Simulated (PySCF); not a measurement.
I$_{3}$Zr, doublet, geometry from GFN2-xTB (such geometries of metal compounds can be far from the true shape) (the multiplicity is a formal guess) (core potentials on I, Zr).

Here is a job for PySCF.
```python
from pyscf import gto, scf, dft

mol = gto.Mole()
mol.atom = '''
    Zr   -0.368387    0.352513    0.734126
    I    -1.910941   -1.656243   -0.437396
    I     0.065797    2.210465   -1.302178
    I     2.123172   -0.820269    1.185517
'''
mol.basis = 'def2-svp'
mol.ecp = {'I': 'def2-svp', 'Zr': 'def2-svp'}
mol.charge = 0
mol.spin = 1
mol.verbose = 3
mol.build()

mf = dft.UKS(mol)
mf.xc = 'b3lyp'
mf.kernel()
```

Question: What Mulliken (on the basis functions themselves) charges in atom order does B3LYP/def2-SVP (PySCF) give?

Answer: Zr1 0.55, I2 -0.18, I3 -0.18, I4 -0.18

Question: Estimate the number of basis functions that B3LYP/def2-SVP returns for this input.

Answer: 109

Question: Estimate the <S^2> that B3LYP/def2-SVP returns for this input.

Answer: 0.754

Question: What total energy does B3LYP/def2-SVP give?

Answer: -1881.210270 Ry

These values belong to the state on which the SCF converged, which isn't shown to be the lowest.
